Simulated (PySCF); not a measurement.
# Electrostatic potential from atomic charges

Species: `Cc1scpc1N(C)C`. Coordinates (PBE0-D3(BJ)/def2-SVP, Å) and charges (e) from the PBE0/pcSseg-1 density (PySCF):

```json
{"atom": "C1", "x": "1.886", "y": "1.885", "z": "0.762", "Mulliken": "-0.1490", "IAO": "-0.4181", "Hirshfeld": "-0.1209", "ESP-fitted": "-0.4363"}
{"atom": "C2", "x": "1.800", "y": "0.614", "z": "-0.017", "Mulliken": "-0.4372", "IAO": "-0.1697", "Hirshfeld": "-0.0351", "ESP-fitted": "+0.0101"}
{"atom": "S3", "x": "3.208", "y": "-0.005", "z": "-0.780", "Mulliken": "+0.3155", "IAO": "+0.3855", "Hirshfeld": "+0.1121", "ESP-fitted": "+0.0171"}
{"atom": "C4", "x": "2.508", "y": "-1.437", "z": "-1.375", "Mulliken": "-0.5617", "IAO": "-0.5758", "Hirshfeld": "-0.1514", "ESP-fitted": "-0.2985"}
{"atom": "P5", "x": "0.849", "y": "-1.700", "z": "-1.072", "Mulliken": "+0.4390", "IAO": "+0.2733", "Hirshfeld": "+0.0359", "ESP-fitted": "-0.1518"}
{"atom": "C6", "x": "0.666", "y": "-0.164", "z": "-0.154", "Mulliken": "-0.0670", "IAO": "-0.1384", "Hirshfeld": "-0.0313", "ESP-fitted": "+0.1845"}
{"atom": "N7", "x": "-0.557", "y": "0.255", "z": "0.403", "Mulliken": "-0.6311", "IAO": "-0.2141", "Hirshfeld": "-0.0788", "ESP-fitted": "-0.0658"}
{"atom": "C8", "x": "-1.486", "y": "-0.795", "z": "0.746", "Mulliken": "-0.1095", "IAO": "-0.3009", "Hirshfeld": "-0.0726", "ESP-fitted": "-0.5758"}
{"atom": "C9", "x": "-1.195", "y": "1.368", "z": "-0.266", "Mulliken": "-0.0876", "IAO": "-0.2901", "Hirshfeld": "-0.0674", "ESP-fitted": "-0.3044"}
{"atom": "H10", "x": "1.670", "y": "2.774", "z": "0.144", "Mulliken": "+0.1424", "IAO": "+0.1465", "Hirshfeld": "+0.0441", "ESP-fitted": "+0.1580"}
{"atom": "H11", "x": "1.138", "y": "1.849", "z": "1.569", "Mulliken": "+0.1447", "IAO": "+0.1631", "Hirshfeld": "+0.0451", "ESP-fitted": "+0.1102"}
{"atom": "H12", "x": "2.883", "y": "2.026", "z": "1.204", "Mulliken": "+0.1346", "IAO": "+0.1519", "Hirshfeld": "+0.0445", "ESP-fitted": "+0.1683"}
{"atom": "H13", "x": "3.164", "y": "-2.119", "z": "-1.922", "Mulliken": "+0.1686", "IAO": "+0.1812", "Hirshfeld": "+0.0492", "ESP-fitted": "+0.2459"}
{"atom": "H14", "x": "-1.947", "y": "-1.279", "z": "-0.142", "Mulliken": "+0.1050", "IAO": "+0.1128", "Hirshfeld": "+0.0253", "ESP-fitted": "+0.1818"}
{"atom": "H15", "x": "-2.299", "y": "-0.379", "z": "1.360", "Mulliken": "+0.1199", "IAO": "+0.1437", "Hirshfeld": "+0.0458", "ESP-fitted": "+0.1997"}
{"atom": "H16", "x": "-0.977", "y": "-1.573", "z": "1.333", "Mulliken": "+0.1352", "IAO": "+0.1522", "Hirshfeld": "+0.0415", "ESP-fitted": "+0.1960"}
{"atom": "H17", "x": "-2.009", "y": "1.762", "z": "0.363", "Mulliken": "+0.1178", "IAO": "+0.1402", "Hirshfeld": "+0.0438", "ESP-fitted": "+0.1300"}
{"atom": "H18", "x": "-0.480", "y": "2.182", "z": "-0.441", "Mulliken": "+0.1263", "IAO": "+0.1434", "Hirshfeld": "+0.0420", "ESP-fitted": "+0.1114"}
{"atom": "H19", "x": "-1.627", "y": "1.080", "z": "-1.248", "Mulliken": "+0.0944", "IAO": "+0.1131", "Hirshfeld": "+0.0280", "ESP-fitted": "+0.1195"}
```

Points outside the species (Å): A (-5.4, -3.6, 3.7); B (4.3, -6.6, 1.5); C (6.0, 0.1, -1.1).

Problem. Find the potential V = 14.3996 V·Å × Σ q/r of each set of charges at these points.

Solution. In volts:

```
point  nearest atom  distance (Å)  Mulliken     IAO  Hirshfeld  ESP-fitted
    A           H15          5.05    +0.059  +0.033     +0.008      +0.027
    B           H13          5.75    -0.072  -0.068     -0.035      -0.078
    C            S3          2.81    +0.017  +0.279     +0.095      -0.077
```

Problem. How far are the other sets from the ESP-fitted one at these points?

Solution. Root-mean-square difference: Mulliken 0.057 V, Hirshfeld 0.103 V, IAO 0.206 V. The ESP scheme is a least-squares fit of atom-centred charges to the potential on four shells outside the van der Waals surface, with the total charge fixed.

Problem. What energy would a point charge of -1 e have at B in the field of the ESP charges, leaving out polarisation?

Solution. +0.078 eV = +7.6 kJ/mol, a repulsion.

Isolated species at its PBE0-D3(BJ)/def2-SVP geometry, gas phase.

Conformer computed: `[CH3:1][c:2]1[s:3][cH:4][p:5][c:6]1[N:7]([CH3:8])[CH3:9]`: P5–C6–N7–C8 27°.

Time and hardware: the PBE0/pcSseg-1 NMR shielding run behind this (19 atoms in its input) took 37 s (wall time) on one thread of Arm Neoverse V2, with a peak memory of 1 GiB. The host was shared, so the time is rough.
